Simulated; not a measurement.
Ideal-gas functions of AlClFH$_{2}$N, SMILES `[NH2][Al]([F])[Cl]` at 400 K and 1 bar, from a frequency run at PBE0-D4/def2-TZVP.

Molar mass 97.46 g/mol, point group Cs (symmetry number 1), electronic degeneracy 1, moments of inertia 78.631, 161.188, 239.819 u Å². Harmonic wavenumbers (cm⁻¹, unscaled): 170, 210, 254, 372, 386, 494, 676, 821, 929, 1562, 3621, 3714.

Use S(trans) = R[1.5 ln M + 2.5 ln T − 1.1517]; rotational temperatures θ = 24.2544 K / I; S(rot) = R[ln(√π/σ · √(T³/θAθBθC)) + 1.5]; for each mode x = 1.438777 ν̃/T, S = R[x/(eˣ − 1) − ln(1 − e⁻ˣ)] and H = RT x/(eˣ − 1); 1 cm⁻¹ = 0.0119627 kJ/mol; R = 8.31446 J/(mol·K).

**Question.** By hand: the entropy, in J/(mol·K).

**Answer.** Translation 172.1. Rotation: θ = 0.3085, 0.1505, 0.1011 K, giving 114.2. Vibration, mode by mode: 12.53, 10.84, 9.35, 6.49, 6.22, 4.55, 2.71, 1.80, 1.32, 0.20, 0.00, 0.00, in all 56.0. Electronic 0.0. Sum 342.3 J/(mol·K).

**Question.** By hand: H − E and G − E in kJ/mol, counted from the electronic energy.

**Answer.** Zero-point energy ½ × 13209 × 0.0119627 = 79.0; thermal vibration 12.8; translation, rotation and pV give 4 RT = 13.3. H − E = 105.1 kJ/mol, and G − E = 105.1 − 400 × 342.3/1000 = -31.8 kJ/mol.

Vibration gives 16 % of the entropy. The sum counts one conformer and one mirror image; others add a mixing term.

Wall-clock times of runs on this molecule (6 atoms): PBE0-D4/def2-TZVP relaxation, 14 s; PBE0-D4/def2-TZVP vibrational analysis, 56 s. They ran on 2 threads (processor not recorded). The program was a development build.
